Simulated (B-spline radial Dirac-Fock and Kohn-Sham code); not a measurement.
# The Ce-like isoelectronic sequence (58 electrons), Z = 88 to 103

Method: Dirac-Fock ΔSCF + Breit + QED. Computed with an atomic code on a B-spline grid. Binding energies in eV, tabulated ground configurations ([Kr] 4d10 4f12 throughout). No correlation.

```csv
ion,2p3/2,3d5/2,4s,4d5/2,outermost level,NIST ionisation energy
Ra³⁰⁺,16380.8,4021.9,2079.4,1461.7,1143.0 (4f),1110 ± 60
Ac³¹⁺,16849.5,4176.6,2178.3,1536.6,1210.6 (4f),1170 ± 60
Th³²⁺,17325.6,4334.3,2279.7,1613.1,1279.9 (4f),1240 ± 60
Pa³³⁺,17808.9,4495.0,2384.0,1691.5,1351.0 (4f),1300 ± 60
U³⁴⁺,18299.6,4658.7,2490.8,1771.6,1423.8 (4f),1370 ± 70
Np³⁵⁺,18797.6,4825.5,2600.5,1853.4,1498.3 (4f),1430 ± 70
Pu³⁶⁺,19303.0,4995.2,2713.0,1937.0,1574.6 (4f),1500 ± 70
Am³⁷⁺,19815.6,5168.0,2828.3,2022.3,1652.6 (4f),1570 ± 80
Cm³⁸⁺,20335.6,5343.8,2946.7,2109.4,1732.3 (4f),1650 ± 80
Bk³⁹⁺,20863.0,5522.5,3067.9,2198.2,1813.7 (4f),1720 ± 90
Cf⁴⁰⁺,21397.8,5704.3,3192.2,2288.8,1896.8 (4f),1790 ± 90
Es⁴¹⁺,21939.9,5889.1,3319.5,2381.1,1981.7 (4f),1870 ± 90
Fm⁴²⁺,?,?,?,?,?,?
Md⁴³⁺,23046.4,6267.6,3583.6,2570.9,2156.6 (4f),2020 ± 100
No⁴⁴⁺,23610.7,6461.3,3720.5,2668.5,2246.6 (4f),2110 ± 110
Lr⁴⁵⁺,24182.5,6658.0,3860.7,2767.8,2338.3 (4f),2190 ± 110
```

Task: Fill in the row of Fm⁴²⁺.

Result: 2p3/2 22489.4, 3d5/2 6076.8, 4s 3449.9, 4d5/2 2475.1, outermost 2068.3 (4f), NIST 1940 ± 100 eV.

NIST's values are for the lowest levels; a dash marks a value that is missing or belongs to another shell. Their kind here: theoretical. Where a p, d or f shell is open in either ion the computed value averages over both j values and all terms, while the table refers to the lowest levels; that difference holds spin-orbit splitting (largest in heavy or highly charged ions), term energies where several electrons share open shells, and correlation, and it can reach 10 % or more.
